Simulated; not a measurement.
The same ligand exchange along the group Al, Ga, In.

Calculated with an electronic-structure code (gas phase, PBE0-D4/def2-TZVP geometries, no zero-point term in ΔE). CCSD(T)/CBS is the MP2 limit (def2-TZVPP, def2-QZVPP) plus CCSD(T) − MP2 in def2-TZVPP, frozen cores. This one scheme is used for every species. DFT in def2-TZVPP. def2 core potentials past Kr. For Ga, Ge, In outer-core shells are correlated without core-valence functions, which leaves a few kJ/mol of doubt a bond. Scalar relativity is left out up to krypton. One conformer a species, not always the lowest.

```json
{"reaction": "`[Cl][AlH][GeH3]` + `OC(O)F` → `OC(F)[O][GeH3]` + `[AlH2][Cl]`", "CCSD(T)/CBS(def2) (kcal/mol)": "?"}
{"reaction": "`[Cl][GaH][GeH3]` + `OC(O)F` → `OC(F)[O][GeH3]` + `[Cl][GaH2]`", "CCSD(T)/CBS(def2) (kcal/mol)": "2.5"}
{"reaction": "`[Cl][InH][GeH3]` + `OC(O)F` → `OC(F)[O][GeH3]` + `[Cl][InH2]`", "CCSD(T)/CBS(def2) (kcal/mol)": "6.6"}
```

Question: Fill in the missing values. (Best estimate.)

Answer: Computed: `[Cl][AlH][GeH3]` + `OC(O)F` → `OC(F)[O][GeH3]` + `[AlH2][Cl]`: -0.3 kcal/mol.

Largest T1 diagnostic: 0.014, for `[Cl][InH2]`.

Wall times of runs on species here (4 to 10 atoms): PBE0-D4/def2-TZVPP single point (8 runs), 0.5 to 4.2 s each; PBE0-D4/def2-TZVP vibrational analysis (7 runs), 2.9 s to 2.5 min each. They ran on 2 to 4 threads of various AMD EPYC and Arm Neoverse processors (where recorded). Some hosts were shared with other jobs. The program was a development build.
